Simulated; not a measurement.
Reaction (ligand exchange at a B–O bond): `CBOC=[Se]` + `O[SiH](O)F` → `CBO[SiH](O)F` + `OC=[Se]`

Gas-phase electronic energies from the program, PBE0-D4/def2-TZVP geometries. CCSD(T)/CBS adds triple-zeta CCSD(T) − MP2 to the extrapolated MP2 energy (def2 sets, frozen cores). This one scheme is used for every species. For Se outer-core shells are correlated without core-valence functions, which leaves a few kJ/mol of doubt a bond. Scalar relativity is left out up to krypton. Each species was taken in one conformer, which may not be the lowest.

```tsv
species	MP2/def2-QZVPP energy (Eh)
`CBOC=[Se]`	-2579.46214
`O[SiH](O)F`	-541.10689
`CBO[SiH](O)F`	-605.76506
`OC=[Se]`	-2514.80788
```

Question: Work out ΔE.

Answer: ΔE = (-605.76506) + (-2514.80788) − (-2579.46214) − (-541.10689) = -0.00391 Eh = -10.3 kJ/mol. CCSD(T)/CBS gives -11.1 kJ/mol.

Largest T1 diagnostic among the species: 0.017.

In def2-TZVPP, CCSD(T) changes the Hartree–Fock value by +7.8 kJ/mol (the triples alone add +1.6 kJ/mol) and MP2 changes it by +9.5 kJ/mol. The D4 term adds +4.1 kJ/mol with B3LYP and +2.0 kJ/mol with PBE0; it sums over pairs of atoms, weighted by their polarisabilities, and B3LYP, whose exchange is more repulsive, gets the larger term.

B3LYP here is the variant with VWN-RPA as its local correlation; programs differ in this.

Wall-clock times of runs on species here (5 to 12 atoms): PBE0-D4/def2-TZVPP single point (4 runs), 1.6 to 3.2 s each on 2 to 4 threads; CCSD(T)/def2-TZVPP single point (4 runs), 2.9 s to 2.4 min each on 2 to 4 threads, plus one NVIDIA H100 GPU for one of the runs. They ran on various AMD EPYC, Arm Neoverse and Intel Xeon processors (where recorded). Some hosts and some GPUs were shared, and the program was a development build.
